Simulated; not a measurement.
Values are calculated unless marked as measured or tabulated.
The radon ion Rn2+, configuration [Hg] 6p4.

Level of theory: scalar-relativistic Kohn-Sham, PBE, spin-unpolarised, spherical densities, point nucleus (a radial shooting solver on a logarithmic mesh with Libxc functionals).

Energy parts (Ry):
total: -47110.8331
kinetic: 54070.8114
electron-nucleus: -118123.7675
Hartree: 17779.9504
exchange-correlation: -837.8275

Orbitals (lengths in bohr, moments of r in powers of bohr; <r^-3> diverges for s and p1/2; r(max) is where P^2 peaks):
orbital  occ.  eigenvalue (Ry)    r(max)  <r^-3>
1s          2        -7252.334  0.009115       -
2s          2        -1321.807   0.05338       -
2p          6        -1120.521   0.04490   35870
3s          2        -325.2855    0.1507       -
3p          6        -268.3961    0.1519    8475
3d         10        -214.0331    0.1239   995.1
4s          2        -78.67116    0.3373       -
4p          6        -60.05345    0.3577    2143
4d         10        -39.64231    0.3622   225.4
4f         14        -17.39678    0.3208   47.99
5s          2        -16.28619    0.7195       -
5p          6        -10.85520    0.8007   446.2
5d         10         -4.85595    0.9344   34.64
6s          2         -2.97921     1.628       -
6p          4         -1.83415     1.982   59.22

The highest occupied level is 6p at -24.955 eV. The density falls to 0.001 e/bohr^3 at r = 4.01 bohr. For comparison, the ionisation energy in NIST's Atomic Spectra Database is 29 eV (semi-empirical). In exact Kohn-Sham theory the highest level is minus the ionisation energy, but local and semilocal functionals leave it too shallow, through self-interaction and a potential that decays too fast; potentials with the right tail come closer. Summed over all electrons, <r^2> = 55.95 bohr^2, which gives a Langevin (diamagnetic) susceptibility term of -44.3 x 10^-6 cm^3/mol.

Beside tabulated values, note that spin-unpolarised runs miss the spin-polarisation part of the exchange energy of open shells, and scalar-relativistic runs lack spin-orbit coupling.

Timing: the calculation behind this needed 0.23 s of wall time on one thread (processor not recorded).
